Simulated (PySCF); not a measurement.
# Cu(CNMe)F: computed shieldings and shifts

Cu(CNMe)F, C2H3CuFN, point group C3v.

Bonds: Cu1-C2 1.799 Å, Cu1-F8 1.750 Å, C2-N3 1.167 Å, N3-C4 1.405 Å. C4 carries H5, H6, H7.

GIAO calculations in PySCF 2.14.0 with density-fitted response routines on the PBE0-D3(BJ)/def2-SVP structure: isolated species, non-relativistic, equivalent atoms averaged; basis pcSseg-1 (pcSseg-2 on Cu).

Question: Give the isotropic shieldings (ppm) with B3LYP, PBE, PBE0.

Answer: 
| atoms | environment | B3LYP | PBE | PBE0 |
| --- | --- | --- | --- | --- |
| Cu1 | Cu bonded to C, F | 714 | 570 | 754 |
| F8 | fluorine bonded to Cu | 409.3 | 362.4 | 420.3 |
| N3 | nitrogen bonded to 2 C | 99.7 | 111.1 | 102.5 |
| C2 | carbon bonded to Cu, N | 30.9 | 42.6 | 35.0 |
| C4 | carbon bonded to N, 3 H | 152.9 | 153.8 | 158.0 |
| H5/H6/H7 | hydrogen on a carbon bonded to N | 28.06 | 27.91 | 27.95 |
| HOMO–LUMO gap (eV) | – | 5.59 | 3.76 | 6.02 |

Question: And the chemical shifts, against references computed in the same way?

Answer: 
| atoms | nucleus, reference | B3LYP | PBE | PBE0 |
| --- | --- | --- | --- | --- |
| F8 | ¹⁹F, CFCl3 | -237.3 | -217.7 | -243.0 |
| N3 | ¹⁵N, NH3 | 163.8 | 154.0 | 163.2 |
| C2 | ¹³C, TMS | 148.3 | 137.5 | 149.4 |
| C4 | ¹³C, TMS | 26.3 | 26.2 | 26.4 |
| H5/H6/H7 | ¹H, TMS | 3.32 | 3.28 | 3.31 |

Question: Which part of the shielding of Cu1 depends on the functional?

Answer: Diamagnetic: B3LYP 2405, PBE 2404, PBE0 2405 ppm; paramagnetic: B3LYP -1691, PBE -1834, PBE0 -1651 ppm. The diamagnetic part, set mainly by inner electrons, hardly moves; the paramagnetic part goes with low-lying magnetically allowed excitations and carries the spread.

Question: What couplings does PBE/pcJ-1 (pcSseg-1 on Cu) give?

Answer: ¹J(C4,H5) = 137.4, ¹J(C2,N3) = -31.6, ¹J(N3,C4) = -15.1, ²J(C2,F8) = 45.1, ²J(H5,H6) = -14.4, ²J(N3,H5) = 2.4, ³J(N3,F8) = -24.5, ³J(C2,H5) = 3.1 Hz (averaged over equivalent pairs; isotopes ¹³C, ¹H, ¹⁵N, ¹⁹F).

Unscaled 19F shifts against computed CFCl3 carry errors that often reach 10 to 50 ppm. Experimental scales use liquid or dissolved standards, which lie at an offset from isolated NH3 (liquid NH3: subtract about 20 ppm). Unscaled 15N shifts of sp2 nitrogen come out 20 to 40 ppm too high even then.

Wall time of the runs with 8 atoms in the input: B3LYP/pcSseg-1 Cu:pcSseg-2 NMR shielding, 28 s; PBE0/pcSseg-1 Cu:pcSseg-2 NMR shielding, 45 s; PBE/pcSseg-1 Cu:pcSseg-2 NMR shielding, 50 s; PBE/pcJ-1 Cu:pcSseg-1 indirect spin-spin coupling, 62 s. They ran on one thread of AMD EPYC. Each time covers all that its run computed. The hosts were shared, so the times are rough.
